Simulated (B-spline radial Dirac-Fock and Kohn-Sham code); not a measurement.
**Relativistic shifts of the levels of No⁸¹⁺**

System: nobelium as No⁸¹⁺, [Ar] 3d3.

Both columns are ΔSCF binding energies of the configuration average from a radial finite-basis atomic code: non-relativistic Hartree-Fock with a point nucleus, and Dirac-Fock with a finite nucleus and the Coulomb interaction alone, averaged over the two j levels with weights 2j+1.

```
shell  Hartree-Fock (eV)  Dirac-Fock (eV)  shift (eV)  shift (%)
   1s           132072.9         157495.9   +25423.01     +19.25
   2s            28996.2          36398.9    +7402.70     +25.53
   2p            28379.6          31107.6    +2727.99      +9.61
   3s            11755.4          13983.6    +2228.22     +18.95
   3p            11478.7          12451.6     +972.90      +8.48
   3d            11082.7          11225.9     +143.16      +1.29
```

Relativity binds 1s, 2s, 2p, 3s, 3p, 3d more strongly, among those listed most of all 2s in relative terms.

Values without a named source are computed, but for edge energies of neutral atoms, which are taken from tables.
